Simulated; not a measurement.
Results of a calculation; reference values are marked as such.
Species: Os. Configuration: [Xe] 4f14 5d6 6p2 (not the ground configuration).

Level of theory: Dirac Kohn-Sham, PBE, spin-unpolarised, spherical densities, point nucleus; open shells fill j = l - 1/2 first (a radial shooting solver on a logarithmic mesh with Libxc functionals).

Energy parts (eV):
| part | energy |
|---|---|
| total | -470253.33 |
| kinetic | 533981.37 |
| electron-nucleus | -1178331.37 |
| Hartree | 183369.27 |
| exchange-correlation | -9272.61 |

Orbitals (lengths in bohr, moments of r in powers of bohr; r(90%) holds 90 % of the orbital's charge):
orbital	occ.	eigenvalue (eV)	r(90%)	<r>	small-component weight
1s1/2	2	-73772.34	0.0323	0.01773	8.27e-02
2s1/2	2	-12840.33	0.116	0.07424	1.88e-02
2p1/2	2	-12291.74	0.102	0.06130	1.89e-02
2p3/2	4	-10760.31	0.113	0.06950	1.69e-02
3s1/2	2	-2989.639	0.284	0.1933	6.23e-03
3p1/2	2	-2744.684	0.276	0.1835	6.17e-03
3p3/2	4	-2410.716	0.297	0.1986	5.61e-03
3d3/2	4	-2001.251	0.270	0.1734	5.50e-03
3d5/2	6	-1928.925	0.276	0.1781	5.34e-03
4s1/2	2	-632.7182	0.620	0.4317	2.07e-03
4p1/2	2	-529.9890	0.634	0.4357	1.98e-03
4p3/2	4	-451.5474	0.682	0.4693	1.77e-03
4d3/2	4	-283.2151	0.722	0.4825	1.57e-03
4d5/2	6	-268.6885	0.739	0.4938	1.51e-03
4f5/2	6	-55.7033	0.902	0.5526	1.12e-03
4f7/2	8	-52.8987	0.917	0.5608	1.10e-03
5s1/2	2	-93.7109	1.44	1.007	4.86e-04
5p1/2	2	-62.0999	1.60	1.100	4.07e-04
5p3/2	4	-49.8911	1.75	1.201	3.46e-04
5d3/2	4	-9.1885	2.72	1.733	1.71e-04
5d5/2	2	-8.1092	2.85	1.807	1.59e-04
6p1/2	2	-2.9686	5.96	3.893	3.12e-05
6p3/2	0	-2.2714	6.73	4.382	2.41e-05

The highest occupied level is 6p1/2 at -2.969 eV. Summed over all electrons, <r^2> = 79.82 bohr^2, which gives a Langevin (diamagnetic) susceptibility term of -63.2 x 10^-6 cm^3/mol.

Timing: the run behind this took 0.2 s on one thread (processor not recorded).
